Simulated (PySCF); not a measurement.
## Zn(OAc)2 (CC1[O][Zn]2([O]C(C)=[O]->2)<-[O]=1, C₄H₆O₄Zn)

Cartesian coordinates in Å; atom numbers follow the order of the lines, from 1:
```xyz
15

Zn   -0.0212    0.0044    0.0301
O     0.7074    0.0051    1.8485
C     1.8412   -0.0144    1.3119
C     3.0783   -0.0143    2.1619
O     1.9351   -0.0199    0.0612
H     2.8750   -0.5081    3.1069
H     3.3533    1.0203    2.3585
H     3.8904   -0.4987    1.6289
O    -1.3330    1.0891   -0.9383
C    -1.8455    0.0047   -1.3055
C    -3.0585    0.0040   -2.1897
O    -1.3471   -1.0793   -0.9182
H    -3.0805    0.9113   -2.7850
H    -3.9410   -0.0229   -1.5534
H    -3.0540   -0.8813   -2.8178
```

Level of theory: GIAO BP86/def2-SVP (def2-TZVP on Zn) magnetisability, rotational g tensor and spin-rotation constants, non-relativistic, gas phase in PySCF 2.14.0. Geometry: GFN2-xTB.

Question: What are the magnetisability and the molar susceptibility?

Answer: Isotropic -1286 × 10⁻³⁰ J/T², or -77.5 × 10⁻⁶ cm³/mol; principal values -1299, -1292, -1268 × 10⁻³⁰ J/T², anisotropy 28 × 10⁻³⁰ J/T² (root of half the summed squared differences of the principal values). The susceptibility is in cgs units.

Question: Split it along the inertial axes a, b, c into diamagnetic and paramagnetic parts about the centre of mass, with the quadrupole moment.

Answer: 
| axis | χ (10⁻⁶ cm³/mol) | diamagnetic (10⁻⁶ cm³/mol) | paramagnetic (10⁻⁶ cm³/mol) | summed x² of all electrons (Å²) | quadrupole Θ (D Å) |
| --- | --- | --- | --- | --- | --- |
| a | -76.8 | -296.1 | 219.3 | 426.9 | +18.97 |
| b | -77.8 | -1959.3 | 1881.5 | 34.9 | -9.49 |
| c | -77.8 | -1959.3 | 1881.5 | 34.9 | -9.49 |

Anisotropies 2χaa − χbb − χcc = +2.1 and 2χbb − χaa − χcc = -1.0 × 10⁻⁶ cm³/mol. Θ is traceless in Buckingham's convention.

Question: And the rotational g tensor?

Answer: 
```
axis  rotational constant (GHz)        g  nuclear part  electronic part
   a                     6.1909  -0.0954        0.5424          -0.6379
   b                     0.6516  -0.0046        0.5713          -0.5759
   c                     0.6515  -0.0046        0.5713          -0.5759
```
Prolate top; isotopes 12C, 1H, 16O, 64Zn; no vibrational averaging.

Time and hardware: the PySCF run behind this (15 atoms in its input) needed 72 s (wall time) on one thread of Intel Xeon Platinum 8259CL, with a peak memory of 1.1 GiB. The host was shared with other jobs, which can slow a run.
